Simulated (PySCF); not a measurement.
Br2Hg (SMILES [Br][Hg][Br]), singlet, geometry from GFN2-xTB (such geometries of metal compounds can be far from the true shape) (core potentials on Hg). Base run: DF-BLYP/def2-TZVPD (PySCF).

Input for PySCF:
```python
from pyscf import gto, scf, dft
import numpy

mol = gto.Mole()
mol.atom = '''
    Hg    0.000000    0.000000    0.000000
    Br    0.000000    0.000000    2.423225
    Br   -0.000000   -0.000000   -2.423225
'''
mol.basis = 'def2-tzvpd'
mol.ecp = {'Hg': 'def2-tzvpd'}
mol.charge = 0
mol.spin = 0
mol.verbose = 4
mol.build()
print('smallest overlap eigenvalue', numpy.linalg.eigvalsh(mol.intor('int1e_ovlp'))[0])

mf = dft.RKS(mol)
mf.xc = 'blyp'
mf = mf.density_fit(auxbasis='def2-universal-jkfit')
mf.kernel()
mf.analyze()
```

Each row names what was changed in the base input (with any setting that the change needs). In the remove_linear_dep_ rows, `scf.addons.remove_linear_dep_` was called with both `threshold` and its trigger `lindep` set to the value shown.

```
change                               ΔE vs base (mEh)  basis functions  orbitals kept  dipole (D)  SCF cycles        outcome
-----------------------------------  ----------------  ---------------  -------------  ----------  ----------  -------------
base                                            0.000              160            160        0.00          13      converged
remove_linear_dep_ threshold = 1e-2                 -              160              -           -          50  not converged
remove_linear_dep_ threshold = 1e-4             0.000              160            160        0.00          13      converged
remove_linear_dep_ threshold = 1e-6             0.000              160            160        0.00          13      converged
cart = on                                         ___              ___            ___        0.00          13      converged
remove_linear_dep_ threshold = 1e-5             0.000              160            160        0.00          13      converged
remove_linear_dep_ threshold = 1e-3             0.000              160            160        0.00          13      converged
remove_linear_dep_ threshold = 1e-8             0.000              160            160        0.00          13      converged
```

Question: Some entries are withheld; supply them.

Answer: 
- cart = on, ΔE vs base (mEh): -11.489
- cart = on, basis functions: 182
- cart = on, orbitals kept: 182
